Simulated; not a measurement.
Reactions of `O[SiH](F)[S][GeH3]`.

Computed with an electronic-structure code on PBE0-D4/def2-TZVP structures; ΔE is electronic, products minus reactants. CBS: MP2 limit from def2 TZ/QZ plus the TZ coupled-cluster correction, frozen cores. DFT in def2-TZVPP. For Ge outer-core shells are correlated without core-valence functions, which leaves a few kJ/mol of doubt a bond. Scalar relativity is left out up to krypton. Each species was taken in one conformer, which may not be the lowest.

| reaction | CCSD/CBS(def2) (kJ/mol) | ωB97M-V (kJ/mol) | MP2/CBS(def2) (kJ/mol) | CCSD(T)/CBS(def2) (kJ/mol) |
| --- | --- | --- | --- | --- |
| `O[SiH](F)[S][GeH3]` + `CC(O)=S` → `CC(=S)[O][GeH3]` + `O[SiH](F)S` | 53 | 57 | 56 | 53 |
| `O[SiH](F)[S][GeH3]` + `C1=C[SiH2]1` → `O[SiH2][S][GeH3]` + `F[SiH]1C=C1` | 15 | 16 | 15 | 15 |
| `O[SiH](F)[S][GeH3]` + `NBS` → `O[SiH](F)NBS` + `[SH][GeH3]` | 2 | 6 | 9 | 4 |
| `O[SiH](F)[S][GeH3]` + `[CH3][Al]([SH])[Cl]` → `[CH3][Al]([Cl])[SiH](O)F` + `S[S][GeH3]` | 254 | 255 | 267 | 253 |
| `O[SiH](F)[S][GeH3]` + `B[SiH2][SiH3]` → `[SiH3][SiH2][BH][GeH3]` + `O[SiH](F)S` | 46 | 50 | 52 | 45 |
| `O[SiH](F)[S][GeH3]` + `[NH2][GeH2][OH]` → `[OH][GeH2][NH][SiH](O)F` + `[SH][GeH3]` | -30 | -30 | -25 | -29 |

Largest T1 diagnostic: 0.017, for `CC(O)=S`.

Wall-clock times of runs on species here: PBE0-D4/def2-TZVP vibrational analysis (13 runs), 27 s to 4.2 min each. They ran on 2 to 4 threads of various AMD EPYC, Arm Neoverse and Intel Xeon processors (where recorded). Some shared hosts; development build.
